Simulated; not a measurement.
Consider the redistribution: `C#[C][In]([CH3])[C]#C` + `CC[SiH3]` → `C#[C][In]([CH3])[CH3]` + `C#CC[SiH3]`.

Calculated with an electronic-structure code (gas phase, PBE0-D4/def2-TZVP geometries, no zero-point term in ΔE). CCSD(T)/CBS is the MP2 limit (def2-TZVPP, def2-QZVPP) plus CCSD(T) − MP2 in def2-TZVPP, frozen cores. Functionals use def2-TZVPP. B3LYP here is the variant with VWN-RPA as its local correlation; programs differ in this. Elements past krypton have def2 core potentials. For In outer-core shells are correlated without core-valence functions, which leaves a few kJ/mol of doubt a bond.

Is it downhill or uphill in electronic energy at CCSD(T)/CBS, and by how much? (Best estimate.)

The calculation gave: Uphill: ΔE = +4.8 kcal/mol.

What do these levels give: revPBE-D4, B97M-V, B3LYP-D4, ωB97X-V, PBE-QIDH, PBE, BLYP, r2SCAN, BHLYP, CCSD(T)/def2-SVP, MP2/def2-TZVPP, HF/def2-QZVPP? (Estimate.)

Computed: revPBE-D4 2.4, B97M-V 4.0, B3LYP-D4 2.9, ωB97X-V 4.5, PBE-QIDH 4.1, PBE 1.7, BLYP 2.3, r2SCAN 2.9, BHLYP 4.2, CCSD(T)/def2-SVP 6.7, MP2/def2-TZVPP 4.7, HF/def2-QZVPP 7.0 kcal/mol.

Largest T1 diagnostic among the species: 0.014.

From BLYP to BHLYP (50 % exact exchange), in def2-TZVPP and without D4, ΔE moves by +1.9 kcal/mol. In def2-TZVPP, CCSD(T) changes the Hartree–Fock value by −1.3 kcal/mol (the triples alone add −0.0 kcal/mol) and MP2 changes it by −2.3 kcal/mol.

Wall times of runs on species here (10 to 12 atoms): revPBE-D4/def2-TZVPP single point (4 runs), 1.7 to 2.5 s each; CCSD(T)/def2-TZVPP single point (4 runs), 52 s to 5.7 min each. They ran on 2 to 4 threads of various AMD EPYC and Arm Neoverse processors (where recorded). Some hosts were shared, so the times are rough. The program was a development build.
